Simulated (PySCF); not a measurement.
PySCF input (M06-2X/def2-TZVPD):

```python
from pyscf import gto, scf, dft

mol = gto.M(
    atom='''
    Si    0.84394891   -0.21137922    0.63542957
    H     2.06906816   -0.58134986   -0.13098070
    Cl   -0.81672664    0.20827406   -0.51559020
    ''',
    basis='def2-tzvpd',
    charge=0,
    spin=2,
    verbose=4,
)

mf = dft.UKS(mol, xc='m062x').density_fit(auxbasis='def2-universal-jkfit')
mf.grids.level = 4
mf.conv_tol = 1e-9
mf.max_cycle = 100
mf.max_memory = 1500
mf.kernel()
if not mf.converged:
    mf = mf.newton()
    mf.kernel(mf.make_rdm1())
for _ in range(2):
    mo, _, stable, _ = mf.stability(return_status=True)
    if stable:
        break
    mf.kernel(mf.make_rdm1(mo, mf.mo_occ))
mf.analyze()
```

Output:

```
PySCF version 2.14.0

[INPUT] verbose = 4
[INPUT] num. atoms = 3
[INPUT] num. electrons = 32
[INPUT] charge = 0
[INPUT] spin (= nelec alpha-beta = 2S) = 2
[INPUT] symmetry False subgroup None
[INPUT] Mole.unit = angstrom
[INPUT] Symbol           X                Y                Z      unit          X                Y                Z       unit  Magmom
[INPUT]  1 Si     0.843948910000  -0.211379220000   0.635429570000 AA    1.594832303025  -0.399448834224   1.200787858750 Bohr   0.0
[INPUT]  2 H      2.069068160000  -0.581349860000  -0.130980700000 AA    3.909972155458  -1.098592017954  -0.247517650604 Bohr   0.0
[INPUT]  3 Cl    -0.816726640000   0.208274060000  -0.515590200000 AA   -1.543389668236   0.393580932251  -0.974324270510 Bohr   0.0

nuclear repulsion = 68.9774876904937
number of shells = 36
number of NR pGTOs = 152
number of NR cGTOs = 98
basis = def2-tzvpd
ecp = {}

******** <class 'pyscf.df.df_jk.DFUKS'> ********
method = DFUKS
initial guess = minao
damping factor = 0
level_shift factor = 0
DIIS = <class 'pyscf.scf.diis.CDIIS'>
diis_start_cycle = 1
diis_space = 8
diis_damp = 0
SCF conv_tol = 1e-09
SCF conv_tol_grad = None
SCF max_cycles = 100
direct_scf = False
number electrons alpha = 17  beta = 15
XC library pyscf.dft.libxc version 7.1.2
    S. Lehtola, C. Steigemann, M. J. T. Oliveira, and M. A. L. Marques,  SoftwareX 7, 1–5 (2018)
XC functionals = m062x
    Y. Zhao and D. G. Truhlar,  Theor. Chem. Acc. 120, 215 (2008)
    Y. Zhao and D. G. Truhlar,  Theor. Chem. Acc. 120, 215 (2008)
radial grids:
    Treutler-Ahlrichs [JCP 102, 346 (1995); DOI:10.1063/1.469408] (M4) radial grids

becke partition: Becke, JCP 88, 2547 (1988); DOI:10.1063/1.454033
pruning grids: <function nwchem_prune>
grids dens level: 4
symmetrized grids: False
atomic radii adjust function: <function treutler_atomic_radii_adjust>
small_rho_cutoff = 0
Set gradient conv threshold to 3.16228e-05
tot grids = 73320
******** <class 'pyscf.df.df.DF'> ********
auxbasis = def2-universal-jkfit
init E= -750.231507001775
  alpha nocc = 17  HOMO = -0.107007147544056  LUMO = -0.0115293570294668
  beta  nocc = 15  HOMO = -0.422180695525037  LUMO = -0.213719794356969

WARN: HOMO -0.107007147544056 >= LUMO -0.213719794356969

cycle= 1 E= -750.186756888424  delta_E= 0.0448  |g|= 0.186  |ddm|= 0.998
[...]
  beta  nocc = 15  HOMO = -0.40495473491491  LUMO = -0.137903461968975
  HOMO = -0.232639305448  LUMO = -0.137903461969  gap/eV = 2.57789
Extra cycle  E= -750.216505191171  delta_E= -1.8e-11  |g|= 3.09e-06  |ddm|= 9.67e-06
converged SCF energy = -750.216505191171  <S^2> = 2.0045485  2S+1 = 3.0030308
uhf_internal: lowest eigs of H = [0.23308458 0.32245297 0.34172287]
<class 'pyscf.df.df_jk.DFUKS'> wavefunction is stable in the internal stability analysis
**** SCF Summaries ****
Total Energy =                        -750.216505191171109
Nuclear Repulsion Energy =              68.977487690493660
One-electron Energy =                -1174.381973941927072
Two-electron Energy =                  355.187981060262359
Two-electron Coulomb Energy =          404.688986827419285
DFT Exchange-Correlation Energy =      -49.501005767156897
HOMO-LUMO gap [eV] =                     2.577893606827230
**** MO energy ****
                             alpha | beta                alpha | beta
MO #1   energy= -102.650594031175  | -102.648404741112  occ= 1 | 1
MO #2   energy= -67.0689711365416  | -67.0580090439896  occ= 1 | 1
MO #3   energy= -9.81315877068518  | -9.81240049717524  occ= 1 | 1
MO #4   energy= -7.53462994386723  | -7.5323894693789   occ= 1 | 1
MO #5   energy= -7.53153597811888  | -7.52926213326847  occ= 1 | 1
MO #6   energy= -7.53112325425167  | -7.52859364893686  occ= 1 | 1
MO #7   energy= -5.60218065850447  | -5.5947019234285   occ= 1 | 1
MO #8   energy= -3.91713411059081  | -3.90653978405701  occ= 1 | 1
MO #9   energy= -3.91486878908263  | -3.90183874657352  occ= 1 | 1
MO #10  energy= -3.909940440172    | -3.89835974296587  occ= 1 | 1
MO #11  energy= -0.935044825088376 | -0.924079504427297 occ= 1 | 1
MO #12  energy= -0.605068577586216 | -0.54908688070191  occ= 1 | 1
MO #13  energy= -0.469423788138069 | -0.444994546480014 occ= 1 | 1
MO #14  energy= -0.423511604267037 | -0.406111243221215 occ= 1 | 1
MO #15  energy= -0.419814066307279 | -0.40495473491491  occ= 1 | 1
MO #16  energy= -0.327754413208872 | -0.137903461968975 occ= 1 | 0
MO #17  energy= -0.232639305447602 | -0.0739531102349176 occ= 1 | 0
MO #18  energy= 0.00570321256856954 | 0.00167971208557017 occ= 0 | 0
MO #19  energy= 0.026496327852846  | 0.00584530367780685 occ= 0 | 0
MO #20  energy= 0.0475743482715888 | 0.0294136638208542 occ= 0 | 0
MO #21  energy= 0.0516418301954865 | 0.0451936482479546 occ= 0 | 0
MO #22  energy= 0.0529214895764632 | 0.0468555368574797 occ= 0 | 0
MO #23  energy= 0.0641352755929613 | 0.0509801485820001 occ= 0 | 0
MO #24  energy= 0.0991080229904901 | 0.0571047170742379 occ= 0 | 0
MO #25  energy= 0.116884216047508  | 0.0855706691091213 occ= 0 | 0
MO #26  energy= 0.127607515743531  | 0.0974470544274212 occ= 0 | 0
MO #27  energy= 0.135924677551377  | 0.117822354081483  occ= 0 | 0
MO #28  energy= 0.14626296616894   | 0.147776660208639  occ= 0 | 0
MO #29  energy= 0.181307910563529  | 0.156890169240114  occ= 0 | 0
MO #30  energy= 0.209240174900575  | 0.193733779768352  occ= 0 | 0
MO #31  energy= 0.230334508569469  | 0.198945298600839  occ= 0 | 0
MO #32  energy= 0.236123194414821  | 0.219550953963363  occ= 0 | 0
MO #33  energy= 0.239299196709087  | 0.226218875530269  occ= 0 | 0
MO #34  energy= 0.240445368612215  | 0.229201487066035  occ= 0 | 0
MO #35  energy= 0.254086779181873  | 0.231087006584752  occ= 0 | 0
MO #36  energy= 0.271489715254611  | 0.242449486356592  occ= 0 | 0
MO #37  energy= 0.277886241156382  | 0.264621972318107  occ= 0 | 0
MO #38  energy= 0.318277371504942  | 0.30222642611808   occ= 0 | 0
MO #39  energy= 0.33823605417115   | 0.314609450089072  occ= 0 | 0
MO #40  energy= 0.372641165615773  | 0.342336399257936  occ= 0 | 0
MO #41  energy= 0.386554191853023  | 0.358049418517579  occ= 0 | 0
MO #42  energy= 0.393349436020093  | 0.381950344708034  occ= 0 | 0
MO #43  energy= 0.405444142623929  | 0.403319563904272  occ= 0 | 0
MO #44  energy= 0.439237697204947  | 0.421444244113256  occ= 0 | 0
MO #45  energy= 0.457714378185692  | 0.440169456252992  occ= 0 | 0
MO #46  energy= 0.484949228659197  | 0.480303206158894  occ= 0 | 0
MO #47  energy= 0.576689815563072  | 0.557598674434108  occ= 0 | 0
MO #48  energy= 0.593422623712336  | 0.577949336433813  occ= 0 | 0
MO #49  energy= 0.62545331927128   | 0.599292899085156  occ= 0 | 0
MO #50  energy= 0.651828444897088  | 0.653271646636701  occ= 0 | 0
MO #51  energy= 0.658270822075668  | 0.655002992413129  occ= 0 | 0
MO #52  energy= 0.666605557888726  | 0.666140989239456  occ= 0 | 0
MO #53  energy= 0.682153763083947  | 0.679997601688846  occ= 0 | 0
MO #54  energy= 0.698481022289649  | 0.689928308330098  occ= 0 | 0
MO #55  energy= 0.772344780118569  | 0.76941699971842   occ= 0 | 0
MO #56  energy= 0.991461381575543  | 0.962211557900004  occ= 0 | 0
MO #57  energy= 1.00099975556654   | 0.967736474078514  occ= 0 | 0
MO #58  energy= 1.01117064018136   | 1.0153872534844    occ= 0 | 0
MO #59  energy= 1.03227153190191   | 1.0187327156247    occ= 0 | 0
MO #60  energy= 1.04298280195684   | 1.02621057992994   occ= 0 | 0
MO #61  energy= 1.06575907727596   | 1.04673471850933   occ= 0 | 0
MO #62  energy= 1.06729092968713   | 1.06800765346854   occ= 0 | 0
MO #63  energy= 1.07666128694296   | 1.06824682661551   occ= 0 | 0
MO #64  energy= 1.15109307166876   | 1.14867305123398   occ= 0 | 0
MO #65  energy= 1.18139009153443   | 1.16732223137168   occ= 0 | 0
MO #66  energy= 1.19524841743615   | 1.19285463848886   occ= 0 | 0
MO #67  energy= 1.2284320091546    | 1.21345738116416   occ= 0 | 0
MO #68  energy= 1.28685479279184   | 1.30213535417162   occ= 0 | 0
MO #69  energy= 1.31437183657983   | 1.31963653255397   occ= 0 | 0
MO #70  energy= 1.41807957449243   | 1.42086883555784   occ= 0 | 0
MO #71  energy= 1.71065699166233   | 1.70926585688454   occ= 0 | 0
MO #72  energy= 1.87755092789516   | 1.8875695475645    occ= 0 | 0
MO #73  energy= 1.89517731020543   | 1.90025448393723   occ= 0 | 0
MO #74  energy= 1.96533749842782   | 1.96821059818368   occ= 0 | 0
MO #75  energy= 1.97428291726016   | 1.97690084653419   occ= 0 | 0
MO #76  energy= 1.99611620628166   | 1.99728547594314   occ= 0 | 0
MO #77  energy= 2.00132565375024   | 2.00280223358848   occ= 0 | 0
MO #78  energy= 2.03217178311532   | 2.03645373542863   occ= 0 | 0
MO #79  energy= 2.11517456751407   | 2.11846411501327   occ= 0 | 0
MO #80  energy= 2.11682405453332   | 2.11981226968409   occ= 0 | 0
MO #81  energy= 2.16940965838604   | 2.17276629828479   occ= 0 | 0
MO #82  energy= 2.17012643627503   | 2.17832908890847   occ= 0 | 0
MO #83  energy= 2.3272361420046    | 2.3290881366293    occ= 0 | 0
MO #84  energy= 2.33434727986847   | 2.35397925277266   occ= 0 | 0
MO #85  energy= 2.35787930963433   | 2.37741249593617   occ= 0 | 0
MO #86  energy= 2.44381326710056   | 2.4479163201398    occ= 0 | 0
MO #87  energy= 2.45562718240233   | 2.46050137117467   occ= 0 | 0
MO #88  energy= 2.52041554765944   | 2.52492697909584   occ= 0 | 0
MO #89  energy= 2.71027235229736   | 2.73889767902848   occ= 0 | 0
MO #90  energy= 2.91546061360689   | 2.93073342016869   occ= 0 | 0
MO #91  energy= 6.05058878032624   | 6.10082707662028   occ= 0 | 0
MO #92  energy= 6.20010394123933   | 6.22206852163383   occ= 0 | 0
MO #93  energy= 6.36703883222581   | 6.40526653084636   occ= 0 | 0
MO #94  energy= 10.1277068181128   | 10.1405900073072   occ= 0 | 0
MO #95  energy= 10.862081858873    | 10.8655940655546   occ= 0 | 0
MO #96  energy= 10.8861246635132   | 10.8887534676928   occ= 0 | 0
MO #97  energy= 11.2393069693413   | 11.2430549960949   occ= 0 | 0
MO #98  energy= 25.1956415390569   | 25.1944070524348   occ= 0 | 0

To work with the spin densities directly, `use mulliken_meta_spin()` only printing them here.

 ** Mulliken spin pop alpha/beta on meta-lowdin orthogonal AOs **
 ** Mulliken Spin Density (per AO)  **
spin_pop of  0 Si 1s       -0.00000
[...]
```

This is an excited triplet: at this geometry the singlet lies 1.19 eV lower at CCSD(T)/CBS(aug-cc-pV(T+d)Z,aug-cc-pV(Q+d)Z).
